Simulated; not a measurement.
Results of a calculation; reference values are marked as such.
Species: Ra LXXVII. Configuration: [Ne] 3s2. Level of theory: non-relativistic Kohn-Sham, LDA (Slater exchange, Perdew-Wang correlation), spin-unpolarised, spherical densities, point nucleus; relativity is left out, which matters for an element this heavy (a radial shooting solver on a logarithmic mesh with Libxc functionals).

Normalised radial functions P(r) = r R(r), r in bohr:

```
   r/bohr * 4s (the largest magnitude, 2.23, reaches the edge; | marks zero)
 0.001151                             | *
 0.001452                             |  *
 0.001845                             |   *
 0.002327                             |   *
 0.002935                             |    *
 0.003731                             |     *
 0.004705                             |      *
 0.005934                             |       *
 0.007543                             |       *
 0.009513                             |       *
    0.012                             |      *
  0.01525                             |    *
  0.01923                             | *
  0.02426                           * |
  0.03083                      *      |
  0.03889                 *           |
  0.04904                *            |
  0.06234                    *        |
  0.07862                             *
  0.09915                             |          *
    0.126                             |                 *
    0.159                             |           *
   0.2005                        *    |
   0.2548      *                      |
   0.3214  *                          |
   0.4053           *                 |
   0.5152                      *      |
   0.6498                            *|
   0.8195                             *
```

4s (empty): eigenvalue -5223.8 eV, 3 radial nodes at r = 0.0217, 0.0789, 0.190 bohr, <r> = 0.298 bohr, 90 % of the charge inside 0.418 bohr.

Timing: the calculation behind this needed 0.04 s (wall time) on one thread (processor not recorded).
